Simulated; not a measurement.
Values are calculated unless marked as measured or tabulated.
Species: Bk V. Configuration: [Rn] 5f7.

Level of theory: scalar-relativistic Kohn-Sham, LDA (Slater exchange, VWN5 correlation), spin-polarised, spherical densities, finite nucleus; open shells are filled with parallel spins first (spin-orbit coupling, left out, can overturn this in heavy ions); Fermi nuclear charge, rms radius 5.82 fm (estimated from 0.836 A^(1/3) + 0.57 fm) (a radial shooting solver on a logarithmic mesh with Libxc functionals).

Energy parts (eV):
| part | energy |
|---|---|
| total | -871575.96 |
| kinetic | 1047812.82 |
| electron-nucleus | -2223562.65 |
| Hartree | 317864.65 |
| exchange-correlation | -13690.78 |

Orbitals (lengths in bohr, moments of r in powers of bohr; r(90%) holds 90 % of the orbital's charge):
orbital  occ.  eigenvalue (eV)  r(90%)   <1/r>
1s up       1        -132008.8  0.0235   135.1
1s down     1        -132008.8  0.0235   135.1
2s up       1        -25236.69  0.0828   31.90
2s down     1        -25236.64  0.0828   31.90
2p up       3        -20582.81  0.0819   25.85
2p down     3        -20582.76  0.0819   25.85
3s up       1        -6514.291   0.201   11.70
3s down     1        -6513.366   0.201   11.70
3p up       3        -5238.153   0.213   10.02
3p down     3        -5237.189   0.213   10.02
3d up       5        -4215.601   0.200   9.235
3d down     5        -4214.817   0.200   9.236
4s up       1        -1743.542   0.420   5.128
4s down     1        -1742.859   0.420   5.127
4p up       3        -1327.316   0.460   4.446
4p down     3        -1326.681   0.460   4.446
4d up       5        -938.6133   0.487   4.015
4d down     5        -937.9131   0.487   4.015
4f up       7        -537.9317   0.495   3.677
4f down     7        -536.9563   0.495   3.678
5s up       1        -433.0368   0.847   2.357
5s down     1        -430.0516   0.845   2.365
5p up       3        -300.6058   0.965   2.017
5p down     3        -296.9149   0.962   2.024
5d up       5        -169.4840    1.14   1.692
5d down     5        -165.2468    1.14   1.698
5f up       7         -49.4717    1.72   1.185
5f down     0         -45.3440    1.78   1.170
6s up       1         -99.1961    1.82   1.029
6s down     1         -95.4765    1.84   1.017
6p up       3         -65.8145    2.23  0.8275
6p down     3         -63.0762    2.28  0.8107

The highest occupied level is 5f up at -49.472 eV. Spin moment in Bohr magnetons: 7. The electron density at the nucleus is 1.05e+07 e/bohr^3 (large components only).

Time and hardware: the run behind this needed 0.41 s on one thread (processor not recorded).
